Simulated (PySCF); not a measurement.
All values below come from PBE-D3(BJ)/def2-TZVP // B3LYP-D3(BJ)/def2-SVP run with PySCF. All species are isolated molecules in the gas phase. One relaxed conformer stands for a flexible species; it need not be the lowest. Excitations are Tamm–Dancoff values on a coarser integration grid. The basis has no diffuse functions, so Rydberg states are missing or too high.

Reference species: [B(CH3)3(H2O)] (neutral, multiplicity 1).

The S1 excitation (TDA) comes out as 5.54 eV and the LUMO comes out as -0.94 eV.

Changed species: [B(CH3)3(CO)] (adduct with CO; the reference has adduct with H2O).

Q: Predict the effect on the S1 excitation (TDA) and LUMO.

A: the S1 excitation (TDA) decreases by 0.88 eV, to 4.66 eV; the LUMO drops by 1.46 eV, to -2.40 eV.
